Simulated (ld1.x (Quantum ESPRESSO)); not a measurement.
## Pt: ultrasoft pseudisation with LDA (PZ), scalar-relativistic reference atom.

ld1.x (Quantum ESPRESSO) 7.5 was run on this input:

```
&input
   title='Pt', zed=78., rel=1, dft='PZ', iswitch=3,
   config='[Xe] 4f14 5d8 6s2 6p0',
   nld=3, rlderiv=2.15, eminld=-10.0, emaxld=5.0, deld=0.04
 /
 &inputp
   pseudotype=3, tm=.true., lloc=-1, rcloc=0.65,
   nlcc=.false.,
   which_augfun='PSQ', rmatch_augfun_nc=.true.,
   file_pseudopw='Pt.UPF', file_wfcaegen='ae.wfc', file_wfcncgen='nc.wfc', file_beta='beta', file_chi='chi', file_wfcusgen='us.wfc'
 /
6
5S  1  0   2.00   0.00  1.20  1.25  0.0
6S  2  0   2.00   0.00  1.20  1.25  0.0
5P  2  1   6.00   0.00  1.65  1.95  0.0
6P  3  1   0.00   0.00  1.65  1.95  0.0
5D  3  2   8.00   0.00  0.45  0.60  0.0
5D  3  2   0.00   2.65  0.45  0.60  0.0
 &test
   configts(1)='5s2 5p6 5d8 6s2 6p0'
 /
```

Command:

```bash
ld1.x < Pt.in > Pt.out
```

Resulting log (shortened: banner, matrices, multipoles, cross overlaps and the repeated all-electron block are left out):

```
[... start of the log left out ...]
     s(2S/2S) =  1.000000  <r> =   0.0724  <r2> =    0.0062  r(max) =   0.0612
     s(2P/2P) =  1.000000  <r> =   0.0652  <r2> =    0.0052  r(max) =   0.0507
     s(3S/3S) =  1.000000  <r> =   0.1872  <r2> =    0.0401  r(max) =   0.1726
     s(3P/3P) =  1.000000  <r> =   0.1883  <r2> =    0.0411  r(max) =   0.1726
     s(4S/4S) =  1.000000  <r> =   0.4153  <r2> =    0.1947  r(max) =   0.3890
     s(4P/4P) =  1.000000  <r> =   0.4422  <r2> =    0.2223  r(max) =   0.4089
     s(3D/3D) =  1.000000  <r> =   0.1705  <r2> =    0.0340  r(max) =   0.1396
     s(5S/5S) =  1.000000  <r> =   0.9498  <r2> =    1.0127  r(max) =   0.8657
     s(5P/5P) =  1.000000  <r> =   1.0994  <r2> =    1.3686  r(max) =   0.9810
     s(4D/4D) =  1.000000  <r> =   0.4685  <r2> =    0.2538  r(max) =   0.4193
     s(4F/4F) =  1.000000  <r> =   0.5160  <r2> =    0.3244  r(max) =   0.3842
     s(5D/5D) =  1.000000  <r> =   1.6385  <r2> =    3.2272  r(max) =   1.2439
     s(6S/6S) =  1.000000  <r> =   2.8082  <r2> =    9.0408  r(max) =   2.3240
     s(6P/6P) =  1.000000  <r> =   4.4182  <r2> =   23.2444  r(max) =   3.3814

     ------------------------ End of All-electron run ------------------------

     --------------------- Generating US pseudopotential ---------------------

      Generating local potential from pseudized AE potential:
      Matching radius rcloc =   0.6500

      Local pseudo, rcloc= 0.649 Estimated cut-off energy=    58.29 Ry
      Wfc-us  5S rcutus= 1.244  Estimated cut-off energy=    33.81 Ry
      Wfc-us  6S rcutus= 1.244  Estimated cut-off energy=    60.23 Ry
      Wfc-us  5P rcutus= 1.951  Estimated cut-off energy=    23.06 Ry
      Wfc-us  6P rcutus= 1.951  Estimated cut-off energy=    42.99 Ry
      Wfc-us  5D rcutus= 0.602  Estimated cut-off energy=   500.96 Ry
      l=   2 integral=    0.000003529 r(ikk)     0.691281037

 %%%%%%%%%%%%%%%%%%%%%%%%%%%%%%%%%%%%%%%%%%%%%%%%%%%%%%%%%%%%%%%%%%%%%%%%%%%%%%
     Error in routine compute_chi (1):
     chi too large beyond r_c
 %%%%%%%%%%%%%%%%%%%%%%%%%%%%%%%%%%%%%%%%%%%%%%%%%%%%%%%%%%%%%%%%%%%%%%%%%%%%%%

     stopping ...
```

The run stopped because the function χ = (ε − T − V_loc)φ does not vanish beyond the cutoff radius.

The run took about 0.14 s on one core of a shared server CPU.
